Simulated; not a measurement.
Reactions of CH$_{5}$FGeOSi, SMILES `F[Si]1([GeH3])CO1`.

Program: an electronic-structure code. Geometries: PBE0-D4/def2-TZVP. ΔE: electronic, gas phase. CCSD(T)/CBS is the MP2 limit (def2-TZVPP, def2-QZVPP) plus CCSD(T) − MP2 in def2-TZVPP, frozen cores. This one scheme is used for every species. Functionals use def2-TZVPP. For Ge, Se outer-core shells are correlated without core-valence functions, which leaves a few kJ/mol of doubt a bond. Scalar relativity is left out up to krypton. One conformer a species, not always the lowest.

| reaction | CCSD(T)/CBS(def2) (kJ/mol) |
| --- | --- |
| `F[Si]1([GeH3])CO1` + NH₃ → `N[Si]1(F)CO1` + GeH₄ | -58 |
| `F[Si]1([GeH3])CO1` + `N=CO` → `N=[C](O)[GeH3]` + `F[SiH]1CO1` | 37 |
| `F[Si]1([GeH3])CO1` + `OB(O)O` → `OB(O)[O][GeH3]` + `F[SiH]1CO1` | -10 |
| `F[Si]1([GeH3])CO1` + `ClB(Cl)[SeH]` → `F[Si]1([SeH])CO1` + `Cl[B](Cl)[GeH3]` | ? |
| `F[Si]1([GeH3])CO1` + `C[SiH2]O` → `C[SiH2][O][GeH3]` + `F[SiH]1CO1` | ? |
| `F[Si]1([GeH3])CO1` → `[OH][Ge]1([F])[CH2][SiH2]1` | 65 |
| `F[Si]1([GeH3])CO1` + CH₃OH → `CO[Si]1(F)CO1` + GeH₄ | -91 |
| `F[Si]1([GeH3])CO1` → `F[CH2][GeH]1[O][SiH2]1` | 141 |
| `F[Si]1([GeH3])CO1` → `F[SiH]1CO1` + `[GeH2]` | ? |
| `F[Si]1([GeH3])CO1` → `F[SiH]1[CH2][GeH2][O]1` | -228 |

Problem. Fill in the missing values. (Estimate.)

Solution. Computed: `F[Si]1([GeH3])CO1` + `ClB(Cl)[SeH]` → `F[Si]1([SeH])CO1` + `Cl[B](Cl)[GeH3]`: +20.3 kJ/mol; `F[Si]1([GeH3])CO1` + `C[SiH2]O` → `C[SiH2][O][GeH3]` + `F[SiH]1CO1`: -19.5 kJ/mol; `F[Si]1([GeH3])CO1` → `F[SiH]1CO1` + `[GeH2]`: +187.2 kJ/mol.

Largest T1 diagnostic: 0.014, for `N=CO`.

Wall-clock times of runs on species here (3 to 12 atoms): PBE0-D4/def2-TZVPP single point (20 runs), 0.46 to 4.7 s each on 2 to 4 threads; CCSD(T)/def2-TZVPP single point (20 runs), 1.2 s to 5.6 min each on 2 to 4 threads, plus one NVIDIA H100 GPU for one of the runs. They ran on various AMD EPYC, Arm Neoverse and Intel Xeon processors (where recorded). Some hosts and some GPUs were shared, so the times are rough. The program was a development build.
